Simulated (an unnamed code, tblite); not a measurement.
Cost and result up the ladder for C₆₄H₆₂, a nanocrystal cut from hexagonal diamond (126 atoms). Total charge 0; singlet. Geometry: PBE-D4/def2-SVP.

Cartesian coordinates in Å:
```
C -2.450 0.986 2.540
C -3.134 2.252 2.010
C -0.930 1.259 2.764
C -0.539 2.695 2.383
C 1.665 1.719 3.168
C 0.981 2.970 2.616
C -2.462 2.626 0.683
C -0.943 2.892 0.914
C 1.652 3.368 1.300
C -0.072 -1.407 3.818
C 1.443 -1.213 4.041
C -4.162 -0.446 1.313
C -1.937 -1.449 2.070
C -2.645 -0.184 1.544
C -0.418 -1.186 2.332
C -0.068 0.278 1.935
C 2.107 -0.752 2.734
C 1.480 0.551 2.181
C -4.524 -0.213 -0.157
C -4.175 1.219 -0.573
C -1.966 0.209 0.198
C -2.658 1.491 -0.353
C -0.421 0.486 0.432
C -0.081 1.954 0.036
C 2.163 0.948 0.822
C 1.466 2.243 0.265
C 3.699 1.177 1.014
C -1.963 1.861 -1.679
C -0.444 2.164 -1.463
C -0.111 3.613 -1.868
C 2.081 2.634 -1.101
C 1.403 3.869 -1.715
C -1.403 -3.869 1.715
C -2.081 -2.634 1.101
C 0.111 -3.613 1.869
C 0.444 -2.164 1.463
C 1.963 -1.861 1.679
C -3.699 -1.177 -1.013
C -1.466 -2.243 -0.265
C -2.163 -0.948 -0.822
C 0.081 -1.954 -0.036
C 0.421 -0.486 -0.432
C 2.658 -1.491 0.353
C 1.966 -0.209 -0.198
C 4.175 -1.219 0.573
C 4.524 0.213 0.157
C -1.480 -0.551 -2.181
C -2.107 0.752 -2.734
C 0.067 -0.278 -1.935
C 0.418 1.186 -2.332
C 2.645 0.184 -1.544
C 1.937 1.449 -2.070
C 4.162 0.446 -1.313
C -1.443 1.213 -4.041
C 0.072 1.407 -3.818
C -1.652 -3.368 -1.300
C 0.943 -2.892 -0.914
C 2.462 -2.626 -0.683
C -0.981 -2.970 -2.616
C -1.665 -1.719 -3.168
C 0.539 -2.695 -2.383
C 0.930 -1.259 -2.764
C 3.134 -2.252 -2.010
C 2.450 -0.986 -2.540
H -2.915 0.682 3.503
H -3.055 3.080 2.740
H -4.220 2.092 1.876
H -0.712 1.114 3.837
H -1.110 3.404 3.013
H 1.260 1.463 4.165
H 2.746 1.912 3.329
H 1.090 3.799 3.346
H -2.937 3.541 0.265
H -0.734 3.940 0.635
H 1.237 4.323 0.926
H 2.733 3.559 1.464
H -0.666 -0.709 4.440
H -0.401 -2.418 4.128
H 1.640 -0.490 4.857
H 1.921 -2.165 4.353
H -4.777 0.202 1.970
H -4.426 -1.486 1.597
H -2.426 -1.725 3.032
H 3.180 -0.573 2.944
H -5.606 -0.404 -0.318
H -4.791 1.947 -0.006
H -4.448 1.371 -1.638
H 3.989 1.053 2.075
H 3.980 2.217 0.757
H -2.461 2.778 -2.069
H -0.706 4.313 -1.249
H -0.449 3.794 -2.908
H 3.153 2.872 -0.958
H 1.599 4.770 -1.100
H 1.873 4.065 -2.702
H -1.873 -4.065 2.702
H -1.599 -4.770 1.100
H -3.153 -2.872 0.958
H 0.449 -3.794 2.908
H 0.706 -4.313 1.249
H 2.461 -2.778 2.069
H -3.980 -2.217 -0.756
H -3.989 -1.053 -2.075
H 4.448 -1.371 1.638
H 4.791 -1.947 0.006
H 5.606 0.404 0.318
H -3.180 0.573 -2.944
H 2.426 1.725 -3.032
H 4.426 1.485 -1.597
H 4.777 -0.203 -1.969
H -1.921 2.165 -4.353
H -1.640 0.490 -4.857
H 0.401 2.418 -4.128
H 0.666 0.709 -4.440
H -2.733 -3.559 -1.464
H -1.237 -4.323 -0.926
H 0.734 -3.940 -0.636
H 2.937 -3.541 -0.265
H -1.090 -3.799 -3.346
H -2.746 -1.912 -3.329
H -1.260 -1.463 -4.165
H 1.110 -3.404 -3.013
H 0.712 -1.114 -3.837
H 4.220 -2.092 -1.876
H 3.055 -3.080 -2.740
H 2.915 -0.682 -3.503
```

The unnamed code on 11 threads of AMD EPYC 7R13 on a shared host and a whole NVIDIA H100 80GB HBM3; xTB runs through tblite. Times are rough, summed over both states, and most runs start from the orbitals of an earlier one. PBE0-D4/def2-SVP serves as the yardstick here, not as an exact answer. The other state is a doublet.

The xTB rows come from tblite. Single mean-field runs in def2-SVP are fitted with def2-universal-jkfit. HOMO above LUMO, or a gap near zero within one spin, warns that the state may not be the lowest or that an electron is smeared out.

Raw xTB energies of ions are shifted by several eV.

```
                         level  functions  vertical IE (eV)  difference from PBE0-D4/def2-SVP (eV)                                     remarks
                      GFN2-xTB        318             10.84                                   3.95                                           –
BLYP-D4/def2-SVP (with forces)       1206              6.34                                  -0.55  gap within one spin near zero (+1 doublet)
              PBE0-D4/def2-SVP       1206              6.89                                   0.00                                           –
                      GFN1-xTB        380             12.13                                   5.24                                           –
               PBE-D4/def2-SVP       1206              6.30                                  -0.59  gap within one spin near zero (+1 doublet)
```

Q: Estimate how long each takes.

A: PBE-D4/def2-SVP 23 s; BLYP-D4/def2-SVP (with forces) 26 s; PBE0-D4/def2-SVP 41 s. On shared hardware such times vary by a factor of up to 3.

Wall times with 126 atoms in the input: PBE-D4/def2-SVP single point in the unnamed code (2 runs), 7.5 to 16 s each on one NVIDIA H100 GPU, with 11 threads; BLYP-D4/def2-SVP single point in the unnamed code (2 runs), 10 to 16 s each on one NVIDIA H100 GPU, with 11 threads; PBE0-D4/def2-SVP single point in the unnamed code (2 runs), 10 to 31 s each on one NVIDIA H100 GPU, with 11 threads. They ran on 11 threads of AMD EPYC 7R13, plus one NVIDIA H100 GPU. The times give a sense of scale, and aren't a controlled comparison. The machines were shared, and the unnamed code was a development build.
